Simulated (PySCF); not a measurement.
H₄F₂GeSSi (SMILES F[SiH](F)[S][GeH3]), singlet, at a GFN2-xTB geometry.

The PySCF input:
```python
from pyscf import gto, scf, dft, solvent

mol = gto.Mole()
mol.atom = '''
    Si    1.442540    0.551653   -0.304039
    F     0.777787    1.949943    0.078673
    F     2.848127    0.602668    0.432413
    S     0.325855   -1.036170    0.548285
    Ge   -1.666392   -0.427954   -0.196563
    H     1.634269    0.529323   -1.729595
    H    -2.082352    0.903674    0.349172
    H    -1.656976   -0.360687   -1.698729
    H    -2.612866   -1.495688    0.253377
'''
mol.basis = '6-31g'
mol.charge = 0
mol.spin = 0
mol.verbose = 3
mol.build()

mf = dft.RKS(mol)
mf.xc = 'b3lyp'
mf = mf.PCM()
mf.with_solvent.method = 'IEF-PCM'
mf.with_solvent.eps = 78.3553
mf.with_solvent.lebedev_order = 11
mf.kernel()
```

Q: What Mulliken (on the basis functions themselves) charges in atom order does B3LYP/6-31G, IEF-PCM(water) in PySCF give?

A: Si1 1.15, F2 -0.45, F3 -0.45, S4 -0.43, Ge5 0.31, H6 -0.08, H7 -0.02, H8 -0.02, H9 -0.01

Q: Give the HOMO-LUMO gap at the level B3LYP/6-31G, IEF-PCM(water).

A: 7.06 eV
